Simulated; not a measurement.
Reactions of C$_{2}$H$_{10}$OSi$_{2}$, SMILES `CO[SiH2]C[SiH3]`.

Program: an electronic-structure code. Geometries: PBE0-D4/def2-TZVP. ΔE: electronic, gas phase. CCSD(T)/CBS adds triple-zeta CCSD(T) − MP2 to the extrapolated MP2 energy (def2 sets, frozen cores). This one scheme is used for every species. Functionals use def2-TZVPP. Triplets are unrestricted, without spin–orbit coupling. For Ge outer-core shells are correlated without core-valence functions, which leaves a few kJ/mol of doubt a bond. Scalar relativity is left out up to krypton. One conformer a species, not always the lowest.

```
                                                               reaction  ωB97X-V (kJ/mol)  CCSD/CBS(def2) (kJ/mol)  CCSD(T)/CBS(def2) (kJ/mol)
  `CO[SiH2]C[SiH3]` + `C#[C][GeH3]` → `C#C[SiH2]C[SiH3]` + `C[O][GeH3]`                50                       54                          52
                        `CO[SiH2]C[SiH3]` + H₂ → `CO[SiH3]` + `C[SiH3]`               -11                      -12                          -7
`CO[SiH2]C[SiH3]` + `OC([SiH3])S` → `OC([SiH3])([SiH3])S` + `CO[SiH2]C`                 1                        3                          -1
                             `CO[SiH2]C[SiH3]` → `CO[SiH2]C` + `[SiH2]`               251                      237                         242
      `CO[SiH2]C[SiH3]` + `CO[SiH2]S` → `CO[SiH2]S[SiH2]OC` + `C[SiH3]`               -64                      -62                         -65
                `CO[SiH2]C[SiH3]` + `NCCO` → `OCCN[SiH3]` + `CO[SiH2]C`               -40                      -40                         -39
                          `CO[SiH2]C[SiH3]` + H–F → `CO[SiH2]CF` + SiH₄               106                      123                         125
                          `CO[SiH2]C[SiH3]` + NH₃ → `CO[SiH2]CN` + SiH₄                93                      101                         102
               `CO[SiH2]C[SiH3]` → `CO[SiH2][SiH3]` + `[CH2]` (triplet)               498                      481                         492
`CO[SiH2]C[SiH3]` + `B[Si](O)(F)F` → `F[SiH2]C[SiH3]` + `B[Si](O)(F)OC`                -1                        0                           0
```

Largest T1 diagnostic: 0.014, for `[SiH2]`.

Wall times of runs on species here (2 to 17 atoms): PBE0-D4/def2-TZVPP single point (25 runs), 0.05 to 7.5 s each on 2 to 4 threads, plus one NVIDIA H100 GPU for 2 of the runs; wB97X-V/def2-TZVPP single point (25 runs), 0.15 to 18 s each on 2 to 4 threads, plus one NVIDIA H100 GPU for 2 of the runs; CCSD(T)/def2-TZVPP single point (25 runs), 0.1 s to 14 min each on 2 to 4 threads, plus one NVIDIA H100 GPU for 4 of the runs; PBE0-D4/def2-TZVP vibrational analysis (17 runs), 0.15 s to 4.9 min each on 2 to 4 threads, plus one NVIDIA H100 GPU for one of the runs. They ran on various AMD EPYC and Arm Neoverse processors (where recorded). Some hosts and some GPUs were shared, so the times are rough. The program was a development build.
